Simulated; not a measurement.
Nb2+, 39 electrons, occupied as [Kr] 4d2 5p1 (not the ground configuration). All-electron calculation, non-relativistic Kohn-Sham, TPSS, spin-unpolarised, spherical densities, point nucleus; meta-GGA in the generalised Kohn-Sham scheme; relativity is left out, which matters for an element this heavy. Program: a radial shooting solver on a logarithmic mesh with Libxc functionals.

Local quantities along the radius. ELF = 1/(1 + alpha^2) is the electron localisation function; alpha = (tau - tau_W)/tau_unif compares the Pauli kinetic energy density with that of the uniform gas; r v_xc is r times the local exchange-correlation potential (hartree bohr, multiplicative part alone); s = |grad rho|/(2 (3 pi^2)^(1/3) rho^(4/3)) is the reduced gradient; 4 pi r^2 rho is in e/bohr.

r (bohr)    ELF    alpha   r v_xc       s  4 pi r^2 rho
0.002542  1.000  0.02063  -0.2251  0.3907         3.166
0.003391  0.999  0.02266  -0.2442  0.3997         5.254
0.004522  0.999  0.02569  -0.2683  0.4120         8.519
0.006032  0.999  0.03038  -0.2982  0.4288         13.39
0.008045  0.999  0.03803  -0.3346  0.4519         20.21
0.01082   0.997  0.05183  -0.3787  0.4851         29.15
0.01443   0.994  0.07751  -0.4276  0.5301         38.73
0.01924   0.983   0.1317  -0.4806  0.5913         46.90
0.02566   0.937   0.2595  -0.5330  0.6676         50.73
0.0345    0.741   0.5911  -0.5668  0.7323         48.63
0.04602   0.402    1.220  -0.5373  0.6756         43.97
0.06138   0.314    1.477  -0.5652  0.4294         44.39
0.08186   0.541   0.9205  -0.7447  0.2839         53.70
0.1092    0.754   0.5710  -0.9436  0.3613         62.63
0.1468    0.694   0.6634  -0.9035  0.5253         56.72
0.1958    0.347    1.372  -0.7999  0.5362         42.26
0.2611    0.367    1.312  -0.9462  0.2430         40.63
0.3483    0.712   0.6361   -1.247  0.2751         47.63
0.4683    0.760   0.5613   -1.193  0.5335         38.12
0.6245    0.393    1.242  -0.9965  0.8217         18.59
0.833     0.217    1.900  -0.8663  0.4676         10.40
1.111     0.728   0.6106   -1.219  0.4051         10.12
1.482     0.741   0.5913   -1.023  0.7618         6.805
1.992     0.277    1.615  -0.8035   1.302         2.570
2.657     0.054    4.177  -0.5765   1.402        0.8815
3.544     0.102    2.963  -0.6034   1.373        0.4531
4.727     0.119    2.716  -0.4219   2.577        0.1772
6.355     0.026    6.126  -0.3741   6.504       0.02946
8.476     0.001    33.78  -0.1792   23.06      0.001585

On this mesh the ELF has minima near r = 0.053, 0.23, 0.72, 2.7 bohr, which separate the shells, and maxima near 0.13 (0.76), 0.40 (0.78), 1.3 (0.79), 4.1 (0.13).

Timing: the calculation behind this took 0.12 s on one thread of Arm Neoverse N1. The host was shared with other jobs.
